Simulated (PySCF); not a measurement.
One formula, C5H14GaN, several structures.

PySCF, CAM-B3LYP/def2-SVPD, density fitting, gas phase; each molecule at its own PBE0-D3(BJ)/def2-SVP geometry, one conformer. Singlet excitations by full TDDFT with frozen cores and triplets by Tamm–Dancoff TDDFT. 

Torsions of the conformers computed, which needn't be the lowest (atom-mapped SMILES):
- `[CH3:1][N+:2]([CH3:3])([GaH3-:4])[CH:5]1[CH2:6][CH2:7]1`: C1–N2–C5–C6 83°
- `[CH2:1]=[CH:2][CH2:3][N+:4]([CH3:5])([CH3:6])[GaH3-:7]`: C1–C2–C3–N4 113°, C2–C3–N4–C5 -63°
- `[CH2:1]=[CH:2][CH2:3][C@@H:4]([CH3:5])[GaH2-:6][NH3+:7]`: C1–C2–C3–C4 -112°, C2–C3–C4–C5 -72°, C3–C4–Ga6–N7 159°
- `[CH3:1][CH2:2][C@@H:3]1[CH2:4][C@H:5]1[GaH2-:6][NH3+:7]`: C1–C2–C3–C4 152°, C4–C5–Ga6–N7 132°
- `[CH3:1][CH2:2]/[CH:3]=[C:4](\[CH3:5])[GaH2-:6][NH3+:7]`: C1–C2–C3–C4 -174°, C3–C4–Ga6–N7 100°

The conformers of `C[N+]1(C)CC[CH2][GaH2-]1` aren't listed.

Reference: `C[N+](C)([GaH3-])C1CC1`, with HOMO energy -8.84 eV, LUMO energy 0.98 eV, lowest singlet excitation 6.97 eV, lowest triplet excitation 6.52 eV and mean polarisability 99.1 au.

Changes against it:

| molecule | Δ electronic energy (kcal/mol) | Δ HOMO energy (eV) | Δ LUMO energy (eV) | Δ lowest singlet excitation (eV) | Δ lowest triplet excitation (eV) | Δ mean polarisability (au) |
| --- | --- | --- | --- | --- | --- | --- |
| CC[C@@H]1C[C@H]1[GaH2-][NH3+] | -21.1 | +0.78 | -0.63 | -1.05 | -0.73 | +2.7 |
| CC/C=[C](\C)[GaH2-][NH3+] | -24.1 | +1.08 | -0.68 | -1.32 | -2.57 | +8.3 |
| C[N+]1(C)CC[CH2][GaH2-]1 | -27.9 | +0.73 | -0.05 | -0.59 | -0.48 | -0.8 |

Rows whose labels were lost:

```json
{"row": "P", "Δ electronic energy (kcal/mol)": "-17.8", "Δ HOMO energy (eV)": "+1.06", "Δ LUMO energy (eV)": "-0.76", "Δ lowest singlet excitation (eV)": "-1.48", "Δ lowest triplet excitation (eV)": "-2.17", "Δ mean polarisability (au)": "+6.4"}
{"row": "Q", "Δ electronic energy (kcal/mol)": "-3.2", "Δ HOMO energy (eV)": "+0.02", "Δ LUMO energy (eV)": "-0.45", "Δ lowest singlet excitation (eV)": "-0.21", "Δ lowest triplet excitation (eV)": "-2.18", "Δ mean polarisability (au)": "+4.7"}
```

Problem. Which row belongs to which of `C=CC[N+](C)(C)[GaH3-]` and `C=CC[C@@H](C)[GaH2-][NH3+]`?

Solution. P = `C=CC[C@@H](C)[GaH2-][NH3+]` and Q = `C=CC[N+](C)(C)[GaH3-]`. P and Q are told apart most clearly by the electronic energy (-17.8 against -3.2 kcal/mol); P comes close to the labelled row of `CC/C=[C](\C)[GaH2-][NH3+]` in every column.

Problem. Which row has the smallest HOMO–LUMO gap and which the largest, and does the HOMO or the LUMO shift more there?

Solution. Smallest, counted from the reference: P, -1.82 eV (HOMO +1.06, LUMO -0.76), the larger shift being that of the HOMO. Largest: Q, -0.47 eV (HOMO +0.02, LUMO -0.45), the larger shift being that of the LUMO. The gap of the reference itself lies above all of them.

Timing: 6 timed runs behind this (TDDFT CAM-B3LYP/def2-SVPD; inputs of 21 atoms) took 14 to 26 min of wall time each (median 17 min), on one thread of various AMD EPYC, Arm Neoverse and Intel Xeon processors (where recorded). Some hosts were shared with other jobs, which can slow a run.
